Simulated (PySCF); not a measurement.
Can point charges reproduce the dipole moment of `C(F)(C)(C)[SiH2]CCl`?

Coordinates (GFN2-xTB, Å) and charges (e) from the PBE0/pcSseg-1 density (PySCF):

| atom | x | y | z | Mulliken | IAO | Hirshfeld | ESP-fitted |
| --- | --- | --- | --- | --- | --- | --- | --- |
| C1 | -1.630 | 0.685 | -1.177 | -0.2044 | -0.4306 | -0.1285 | -0.5572 |
| C2 | -0.609 | -0.164 | -0.436 | -0.2450 | +0.0708 | +0.0269 | +0.4996 |
| C3 | -1.261 | -0.944 | 0.697 | -0.2110 | -0.4297 | -0.1284 | -0.5213 |
| F4 | -0.118 | -1.113 | -1.357 | -0.3473 | -0.3454 | -0.1210 | -0.3023 |
| Si5 | 0.932 | 0.857 | 0.124 | +0.7049 | +0.7524 | +0.3243 | +0.3719 |
| C6 | 2.284 | -0.392 | 0.623 | -0.5089 | -0.5238 | -0.1251 | -0.4747 |
| Cl7 | 3.734 | 0.520 | 1.121 | -0.1679 | -0.1019 | -0.0747 | -0.1225 |
| H8 | -1.989 | 1.477 | -0.526 | +0.1153 | +0.1459 | +0.0479 | +0.1378 |
| H9 | -2.473 | 0.076 | -1.498 | +0.1203 | +0.1470 | +0.0448 | +0.1623 |
| H10 | -1.175 | 1.133 | -2.057 | +0.1296 | +0.1515 | +0.0440 | +0.1388 |
| H11 | -1.642 | -0.254 | 1.445 | +0.1180 | +0.1481 | +0.0478 | +0.1349 |
| H12 | -2.086 | -1.544 | 0.317 | +0.1238 | +0.1490 | +0.0452 | +0.1493 |
| H13 | -0.541 | -1.611 | 1.165 | +0.1236 | +0.1436 | +0.0422 | +0.1285 |
| H14 | 0.561 | 1.683 | 1.276 | -0.0600 | -0.1188 | -0.0738 | -0.0894 |
| H15 | 1.412 | 1.658 | -1.000 | -0.0599 | -0.1072 | -0.0697 | -0.0745 |
| H16 | 2.008 | -1.017 | 1.470 | +0.1800 | +0.1691 | +0.0478 | +0.2073 |
| H17 | 2.586 | -1.039 | -0.198 | +0.1889 | +0.1799 | +0.0503 | +0.2115 |

**Question.** Form Σ q r in debye for every column and set it beside the full dipole.

**Answer.** The full density gives (-2.52, 0.04, 0.53) D, 2.57 D in size; dipole vectors point from the negative to the positive end.

```json
{"scheme": "Mulliken", "μx": "-3.89", "μy": "2.54", "μz": "1.49", "size (D)": "4.88", "share of the full size (%)": "190", "angle to the full dipole (°)": "32"}
{"scheme": "IAO", "μx": "-2.46", "μy": "2.13", "μz": "1.38", "size (D)": "3.53", "share of the full size (%)": "137", "angle to the full dipole (°)": "40"}
{"scheme": "Hirshfeld", "μx": "-1.25", "μy": "0.41", "μz": "0.38", "size (D)": "1.37", "share of the full size (%)": "53", "angle to the full dipole (°)": "17"}
{"scheme": "ESP-fitted", "μx": "-2.55", "μy": "0.01", "μz": "0.54", "size (D)": "2.61", "share of the full size (%)": "101", "angle to the full dipole (°)": "1"}
```

**Question.** Which set comes closest?

**Answer.** Length of the difference vector: ESP-fitted 0.05 D, Hirshfeld 1.33 D, IAO 2.25 D, Mulliken 3.01 D. Closest: ESP-fitted. ESP charges are fitted to the potential around the molecule, whose slowest-falling term is the dipole's. 

**Question.** What is left for the Hirshfeld atoms' own dipoles?

**Answer.** The Hirshfeld atoms' densities add up to the full density, so μ = Σ q r + Σ (atomic dipoles). The atomic dipoles sum to (-2.52, 0.04, 0.53) − (-1.25, 0.41, 0.38) = (-1.27, -0.37, 0.15) D, 1.33 D in size.

**Question.** With the origin at the mean of the coordinates, (0.000, 0.001, -0.001) Å, which are the largest single terms, by size, of the ESP-fitted dipole along the direction of the full one?

**Answer.** C6 +4.82, C1 -3.66, C3 -3.40, H17 -2.63, Cl7 +2.01 D; all 17 atoms together +2.61 D. The single terms depend on the origin, their sum doesn't.

**Question.** Give the size of the full dipole in other units.

**Answer.** 2.57 D = 1.012 au = 0.536 e·Å = 8.58 × 10⁻³⁰ C·m.

One conformer (not necessarily the lowest) at the GFN2-xTB geometry, without solvent, vibrations or thermal averaging.

Conformer computed: `[CH3:1][C:2]([CH3:3])([F:4])[SiH2:5][CH2:6][Cl:7]`: C1–C2–Si5–C6 -166°, C2–Si5–C6–Cl7 179°.

Cost: the PBE0/pcSseg-1 NMR shielding run behind this (17 atoms in its input) took 26 s (wall time) on one thread of Arm Neoverse V2, with a peak memory of 0.83 GiB. The host was shared, so the time is rough.
